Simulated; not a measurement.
PBE against PBE0 for C2H9NSi (SMILES C[SiH2]CN), multiplicity 1. Each level is taken at its own relaxed geometries (where no basis is named, def2-TZVP; DFT functionals carry a dispersion term only where D3 is named).

The structure compared is the lowest at PBE0 among those that both levels reach and that pass the checks made (modes over 15 cm⁻¹, clear bonding, no singlet with degenerate open orbitals and, where defined, T1 under 0.022 for singlets or 0.03 for open shells and <S²> within 0.1 of the pure value). Its geometry at PBE0:

```xyz
13

C      0.7854     1.5296    -1.1920
Si    -0.2981     0.0626    -0.7647
C      0.1397    -0.6402     0.9298
N     -0.8098    -1.6774     1.3163
H      1.8398     1.2435    -1.2195
H      0.5229     1.9314    -2.1734
H      0.6710     2.3318    -0.4590
H     -0.1616    -0.9971    -1.8008
H     -1.7306     0.4851    -0.7338
H      0.2386     0.1878     1.6516
H      1.1356    -1.0900     0.8453
H     -1.7480    -1.3030     1.3759
H     -0.5851    -2.0641     2.2245
```
Charge 0, spin multiplicity 1.

```csv
quantity,PBE,PBE0,PBE − PBE0
"C[SiH2]CN (Cs) above C[SiH2]CN (C1) [another conformation, H–N–C–Si torsions 58/59° against 61/180°] (kcal/mol)",-0.1,0.3,-0.5
"C[SiH2]CN (C1) above C[SiH2]CN (C1) [another conformation, C–Si–C–N torsions 61° against 173°] (kcal/mol)",0.2,0.6,-0.4
mean C–H bond (Å),1.103,1.095,+0.007
mean C–Si bond (Å),1.892,1.880,+0.012
mean N–C bond (Å),1.471,1.458,+0.013
mean N–H bond (Å),1.022,1.012,+0.010
mean Si–H bond (Å),1.500,1.491,+0.009
highest mode (cm⁻¹),3474,3605,-131
harmonic zero-point energy (kcal/mol),65.79,67.89,-2.10
```

Rows whose sign PBE reverses: C[SiH2]CN (Cs) above C[SiH2]CN (C1) [another conformation, H–N–C–Si torsions 58/59° against 61/180°].

Energy differences are electronic, without zero-point terms. The ab initio and DFT runs are restricted. Only some starts were tried; other isomers or loose complexes may lie lower. Modes are matched by rank, not by symmetry. 

PBE0 is itself an approximate functional, so these are differences between two approximations. Differences are taken before rounding.
Bonds are judged by distance (1.2 times the sum of covalent radii, 1.32 for bridging hydrogen, 1.5 where pieces are held stiffly; atoms across a flat four-ring of two O, N, S or halogen bridges, and doubly bridged s-block atoms, are not joined).
